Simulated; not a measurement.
Coulomb parameter of the 5f shell of neutral californium in the model configuration [Rn] 5f9 6d1 7s2, as a second difference U = [E(n + 0.25) + E(n - 0.25) - 2 E(n)] / (0.25)^2 with all orbitals relaxed. "Bare": the charge of the atom changes with n. "Screened": the 6d shell takes up the change at fixed total charge, which measures U(5f,5f) + U(6d,6d) - 2 U(5f,6d). All-electron calculation, Dirac Kohn-Sham, PBE, spin-unpolarised, spherical densities, finite nucleus; open shells are shared between the two j in proportion to 2j + 1; Fermi nuclear charge, rms radius 5.84 fm (estimated from 0.836 A^(1/3) + 0.57 fm). Program: a radial shooting solver on a logarithmic mesh with Libxc functionals.

case                     configuration  E - E(n) (eV)
start                 [Rn] 5f9 6d1 7s2          0.000
bare +0.25         [Rn] 5f9.25 6d1 7s2         -1.713
bare -0.25         [Rn] 5f8.75 6d1 7s2          2.378
screened +0.25  [Rn] 5f9.25 6d0.75 7s2         -1.472
screened -0.25  [Rn] 5f8.75 6d1.25 7s2          1.670

U(bare) = 10.651 eV, U(screened by 6d) = 3.164 eV, against the Slater integral F0(5f,5f) = 21.350 eV with frozen orbitals. The step up makes a negative ion, whose loosely bound charge lowers the bare value.

Time and hardware: 5 timed runs behind this needed 0.29 to 0.34 s of wall time each (median 0.29 s), on one thread (processor not recorded).
